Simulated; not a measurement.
Geometry (Å), basis cc-pVTZ-DK:
```xyz
4

C     -0.47162     0.09897     0.04954
N      0.72988    -0.15317    -0.07666
H     -1.32838    -0.67060     0.14104
H     -0.95102     1.14894     0.09837
```

Output of a run of the program:

```
WARN dft: RAYON_NUM_THREADS=1 ignored (pool sized by the plan → 1); use --threads N
Functional definition: HF
integrals: 0.07 GiB planned
508 factors; integrals over basis functions are off by at most 1.1e-3 eV
mean field: 0.14 GiB planned
mean field evaluation 1: about -2541.6454 eV, gradient 2.1e1 eV
mean field evaluation 2: about -2541.6472 eV, gradient 2.1e1 eV
mean field evaluation 4: about -2543.0036 eV, gradient 3.2e0 eV
mean field evaluation 8: about -2543.0659 eV, gradient 2.1e-1 eV
mean field evaluation 16: about -2543.0507 eV, gradient 1.4e0 eV
mean field -2543.06628261 eV, -93.4559621335 hartree, gradient 2.3e-6 eV, S^2 0.000000; 0 other end points of the search recorded, 0 dependent functions left out
2 core orbitals not correlated
reference -2543.06628261 eV, -93.4559621335 hartree; 6, 6 occupied and 80, 80 virtual orbitals, 508 factors
second order -10.29130031 eV of doubles, -0.00000000 eV of singles
coupled cluster: 0.18 GiB planned
cycle   1  -10.25251537 eV  change    3.9e-2 eV  update   8.5e-2
cycle   2  -10.57161464 eV  change   -3.2e-1 eV  update   2.7e-2
cycle   3  -10.64628231 eV  change   -7.5e-2 eV  update   1.6e-2
cycle   4  -10.63988797 eV  change    6.4e-3 eV  update   5.3e-3
cycle   5  -10.63886020 eV  change    1.0e-3 eV  update   3.0e-3
cycle   6  -10.63922940 eV  change   -3.7e-4 eV  update   9.7e-4
cycle   7  -10.63882810 eV  change    4.0e-4 eV  update   3.0e-4
cycle   8  -10.63879491 eV  change    3.3e-5 eV  update   1.2e-4
cycle   9  -10.63880587 eV  change   -1.1e-5 eV  update   3.0e-5
cycle  10  -10.63879154 eV  change    1.4e-5 eV  update   1.2e-5
perturbative correction -0.50837631 eV, -0.0186824850 hartree
Total energy: -2554.21345046 eV, -93.8656129963 hartree
Relativity: scalar
```

### Question
Write an input that produces this run.

### Answer
This is not unique; one that fits is 
Input:
```yaml
crystal:
  periodic: [false, false, false]
  atoms:
    - {symbol: C, position_ang: [-0.47162423, 0.09897286, 0.04953549]}
    - {symbol: N, position_ang: [0.72987879, -0.15316896, -0.07666040]}
    - {symbol: H, position_ang: [-1.32838249, -0.67059574, 0.14103533]}
    - {symbol: H, position_ang: [-0.95102367, 1.14894128, 0.09837455]}
basis:
  gaussian:
    orbitals: cc-pVTZ-DK
total_charge: -1
magnetization: {spin_polarized: false}
correlation: {method: ccsd_t, electrons: outside_noble_gas}
```
